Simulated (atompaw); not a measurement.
**Building the PAW (atompaw) potential for tantalum (Ta) (PBEsol, scalar-relativistic).**

| Item | Value |
| --- | --- |
| Element | Ta (Z = 73) |
| Generator | atompaw 4.2.0.5 |
| Type | PAW |
| Functional | PBEsol |
| Relativity | scalar-relativistic |
| Frozen core | [Kr] 4d10 4f14 |
| Valence charge | 13 |
| Reference configuration | 5s2 5p6 5d3 6s2 6p0 |
| Partial waves | 5s (bound): rc 1.25 bohr; 6s (bound): rc 0.60 bohr; 5p (bound): rc 1.95 bohr; 6p (bound, empty): rc 1.95 bohr; 5d (bound): rc 1.85 bohr; 5d channel at 0.15 Ry: rc 1.95 bohr |
| Local potential | bessel scheme, radius 1.55 bohr |
| Core correction | smooth core density matched at 1.70 bohr |
| Augmentation charge | sinc compensation charge, radius 1.55 bohr; PAW radius 1.95 bohr; waves and projectors: custom polynom vanderbiltortho |

**Question.** Is a potential produced?

**Answer.** No. atompaw 4.2.0.5 stopped with "atompaw: The overlap operator has at least one negative eigenvalue!": the overlap operator built from these waves and projectors is not positive definite.

The atompaw run behind this lasted 31 s of wall time on one thread (processor not recorded).
